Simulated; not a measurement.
One change: `N=[CH][AlH2]` becomes `N=[CH][AlH][F]`.

PBE0-D4/def2-TZVP geometries, multiplicity 1. Each molecule was computed in one conformer, which needn't be the lowest.

| property | `N=[CH][AlH2]` |
| --- | --- |
| LUMO energy (ωB97M-V/def2-TZVPP) / eV | -0.24 |
| HOMO–LUMO gap (B3LYP/def2-TZVPP) / eV | 4.53 |
| HOMO energy (ωB97M-V/def2-TZVPP) / eV | -9.28 |
| LUMO energy (PBE0/def2-TZVPP) / eV | -2.03 |
| LUMO energy (B3LYP/def2-TZVPP) / eV | -2.26 |
| HOMO energy (B3LYP/def2-TZVPP) / eV | -6.79 |

Question: Give the same properties after the change, and the shifts. (An estimate is asked.)

Answer: the program gave:
```tsv
property	`N=[CH][AlH][F]`	shift
LUMO energy (ωB97M-V/def2-TZVPP) / eV	-0.21	0.03
HOMO–LUMO gap (B3LYP/def2-TZVPP) / eV	4.55	0.02
HOMO energy (ωB97M-V/def2-TZVPP) / eV	-9.33	-0.05
LUMO energy (PBE0/def2-TZVPP) / eV	-2.07	-0.04
LUMO energy (B3LYP/def2-TZVPP) / eV	-2.31	-0.05
HOMO energy (B3LYP/def2-TZVPP) / eV	-6.86	-0.07
```

B3LYP here is the variant with VWN-RPA as its local correlation; programs differ in this.

Wall-clock times of runs on species here (7 atoms): PBE0-D4/def2-TZVPP single point (2 runs), 1.4 to 4.2 s each; PBE0-D4/def2-TZVP vibrational analysis (2 runs), 42 s to 2.8 min each. They ran on 2 threads of Arm Neoverse V2 or Intel Xeon at 2.5 GHz. The hosts were shared with other jobs. The program was a development build.
